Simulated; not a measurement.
Results of a calculation; reference values are marked as such.
All-electron atom: Pa in [Rn] 5f2 6d1 7s1 7d1 (not the ground configuration).

Code: a radial shooting solver on a logarithmic mesh with Libxc functionals. Model: Dirac Kohn-Sham, PBE, spin-unpolarised, spherical densities, finite nucleus; open shells are shared between the two j in proportion to 2j + 1; Fermi nuclear charge, rms radius 5.6995 fm.

Energy parts (hartree):
| part | energy |
|---|---|
| total | -27286.2038 |
| kinetic | 33179.8317 |
| electron-nucleus | -70189.6587 |
| Hartree | 10192.3939 |
| exchange-correlation | -468.7708 |

Orbitals (lengths in bohr, moments of r in powers of bohr; r(max) is where P^2 peaks):
| orbital | occ. | eigenvalue (hartree) | <r> | r(max) | <1/r> |
|---|---|---|---|---|---|
| 1s1/2 | 2 | -4139.158 | 0.01388 | 0.008290 | 120.1 |
| 2s1/2 | 2 | -769.9792 | 0.05750 | 0.04938 | 30.30 |
| 2p1/2 | 2 | -742.9192 | 0.04661 | 0.03532 | 30.28 |
| 2p3/2 | 4 | -609.7043 | 0.05669 | 0.04413 | 22.50 |
| 3s1/2 | 2 | -193.7010 | 0.1496 | 0.1393 | 11.04 |
| 3p1/2 | 2 | -181.2407 | 0.1406 | 0.1290 | 10.96 |
| 3p3/2 | 4 | -150.6394 | 0.1588 | 0.1465 | 8.903 |
| 3d3/2 | 4 | -130.5592 | 0.1370 | 0.1128 | 8.806 |
| 3d5/2 | 6 | -124.3125 | 0.1424 | 0.1174 | 8.386 |
| 4s1/2 | 2 | -49.06062 | 0.3258 | 0.3103 | 4.730 |
| 4p1/2 | 2 | -43.43454 | 0.3242 | 0.3062 | 4.623 |
| 4p3/2 | 4 | -35.50282 | 0.3605 | 0.3403 | 3.916 |
| 4d3/2 | 4 | -26.44678 | 0.3579 | 0.3284 | 3.735 |
| 4d5/2 | 6 | -24.98312 | 0.3688 | 0.3382 | 3.588 |
| 4f5/2 | 6 | -13.09437 | 0.3597 | 0.2888 | 3.315 |
| 4f7/2 | 8 | -12.71709 | 0.3651 | 0.2931 | 3.260 |
| 5s1/2 | 2 | -10.88362 | 0.6831 | 0.6477 | 2.087 |
| 5p1/2 | 2 | -8.71703 | 0.7118 | 0.6673 | 1.976 |
| 5p3/2 | 4 | -6.87248 | 0.7909 | 0.7390 | 1.716 |
| 5d3/2 | 4 | -3.68938 | 0.8914 | 0.8026 | 1.491 |
| 5d5/2 | 6 | -3.41722 | 0.9199 | 0.8264 | 1.437 |
| 6s1/2 | 2 | -1.78957 | 1.514 | 1.387 | 0.8778 |
| 6p1/2 | 2 | -1.17055 | 1.696 | 1.518 | 0.7751 |
| 6p3/2 | 4 | -0.87084 | 1.930 | 1.711 | 0.6677 |
| 7s1/2 | 1 | -0.24184 | 3.877 | 3.420 | 0.3251 |
| 5f5/2 | 0.857143 | -0.21877 | 1.560 | 1.103 | 0.8700 |
| 6d3/2 | 0.4 | -0.20494 | 2.961 | 2.353 | 0.4325 |
| 5f7/2 | 1.14286 | -0.19278 | 1.614 | 1.126 | 0.8441 |
| 6d5/2 | 0.6 | -0.18491 | 3.108 | 2.460 | 0.4111 |
| 7d3/2 | 0.4 | -0.02702 | 11.56 | 10.64 | 0.1039 |
| 7d5/2 | 0.6 | -0.02613 | 11.79 | 10.89 | 0.1020 |

The highest occupied level is 7d5/2 at -0.711 eV. The electron density at the nucleus is 5.723e+06 e/bohr^3. The density falls to 0.001 e/bohr^3 at r = 4.87 bohr.

Timing: the calculation behind this needed 0.23 s of wall time on one thread (processor not recorded).
